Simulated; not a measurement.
Reactions of `C[SiH2]B(C)C`.

Isolated molecules relaxed with PBE0-D4/def2-TZVP; ΔE leaves out vibrations. CCSD(T)/CBS adds triple-zeta CCSD(T) − MP2 to the extrapolated MP2 energy (def2 sets, frozen cores). This one scheme is used for every species. Functionals use def2-TZVPP. For Ge, Se, Ti outer-core shells are correlated without core-valence functions, which leaves a few kJ/mol of doubt a bond. Scalar relativity is left out up to krypton. One conformer a species, not always the lowest.

```
                                                                               reaction  CCSD(T)/CBS(def2) (eV)
`C[SiH2]B(C)C` + `[CH3][GeH]([SiH3])[Cl]` → `CB(C)[SiH2]Cl` + `[CH3][GeH]([CH3])[SiH3]`                       ?
   `C[SiH2]B(C)C` + `[OH][Ti]([F])([F])[SeH]` → `C[O][Ti]([F])([F])[SeH]` + `CB[SiH2]C`                    0.88
                                      `C[SiH2]B(C)C` + `CNCO` → `CB(C)C` + `C[SiH2]NCO`                       ?
                                            `C[SiH2]B(C)C` + H–F → `CB(C)[SiH2]F` + CH₄                   -1.40
    `C[SiH2]B(C)C` + `[CH3][AlH][NH]C[SiH3]` → `[CH3][AlH][NH][SiH2]C` + `CB(C)C[SiH3]`                   -2.08
                                `C[SiH2]B(C)C` + `[AlH3]` → `C[SiH2][B](C)[AlH2]` + CH₄                    0.24
                                            `C[SiH2]B(C)C` + H₂O → `CB(C)O` + `C[SiH3]`                   -1.69
          `C[SiH2]B(C)C` + `[F][GeH2][AlH2]` → `C[SiH2][B](C)[AlH2]` + `[CH3][GeH2][F]`                       ?
                                      `C[SiH2]B(C)C` + `N=CF` → `C[SiH2]/N=C/F` + `CBC`                   -0.79
                          `C[SiH2]B(C)C` + `N[SiH](O)O` → `CB(C)N` + `C[SiH2][SiH](O)O`                   -0.70
```

**Question.** Fill in the missing values. (Best estimate.)

**Answer.** Computed: `C[SiH2]B(C)C` + `[CH3][GeH]([SiH3])[Cl]` → `CB(C)[SiH2]Cl` + `[CH3][GeH]([CH3])[SiH3]`: -0.11 eV; `C[SiH2]B(C)C` + `CNCO` → `CB(C)C` + `C[SiH2]NCO`: -1.60 eV; `C[SiH2]B(C)C` + `[F][GeH2][AlH2]` → `C[SiH2][B](C)[AlH2]` + `[CH3][GeH2][F]`: +0.56 eV.

Largest T1 diagnostic: 0.023, for `[OH][Ti]([F])([F])[SeH]`.

Wall-clock times of runs on species here (2 to 16 atoms): PBE0-D4/def2-TZVPP single point (29 runs), 0.15 to 6 s each on 2 to 4 threads, plus one NVIDIA H100 GPU for 3 of the runs; PBE0-D4/def2-TZVP relaxation (29 runs), 0.76 s to 2.2 min each on 2 to 4 threads, plus one NVIDIA H100 GPU for 4 of the runs; CCSD(T)/def2-TZVPP single point (29 runs), 0.25 s to 19 min each on 2 to 4 threads, plus one NVIDIA H100 GPU for 5 of the runs; PBE0-D4/def2-TZVP vibrational analysis (20 runs), 0.8 s to 4.9 min each on 2 to 4 threads. They ran on various AMD EPYC, Arm Neoverse and Intel Xeon processors (where recorded). Some hosts and some GPUs were shared with other jobs. The program was a development build.
